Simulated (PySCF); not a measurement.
A series of substituents X on one scaffold: BH2-X. Gas-phase values, no solvent. One relaxed conformer stands for each flexible species; it need not be the lowest. Strings in code marks are SMILES.

Computed with B3LYP-D3(BJ)/def2-TZVP // M06-2X/def2-TZVP (PySCF). B3LYP has the VWN-RPA correlation part, as in Gaussian. Excitations are Tamm–Dancoff values on a coarser integration grid. The basis has no diffuse functions, so Rydberg states are missing or too high.

| species | S1 excitation (TDA) (eV) | S1–T1 gap (TDA) (eV) | HOMO (eV) | S1 oscillator strength |
|---|---|---|---|---|
| X = methylsulfinyl (`BS(C)=O`) | 5.00 | 1.62 | -6.57 | 0.009 |
| X = dimethylamino (`CN(C)B`) | 6.92 | 1.85 | -7.22 | 0.011 |
| X = methyl | 5.87 | 0.65 | -8.86 | 0.000 |
| X = methylthio | 5.84 | 1.63 | -7.56 | 0.000 |
| X = fluoromethyl | 5.49 | 0.50 | -8.82 | 0.000 |
| X = trimethylsilyl | 3.82 | 0.87 | -7.37 | 0.012 |
| X = trifluorosilyl (`B[Si](F)(F)F`) | 4.54 | 0.95 | -9.38 | 0.006 |
| X = siloxy | 5.89 | 0.53 | -8.31 | 0.000 |
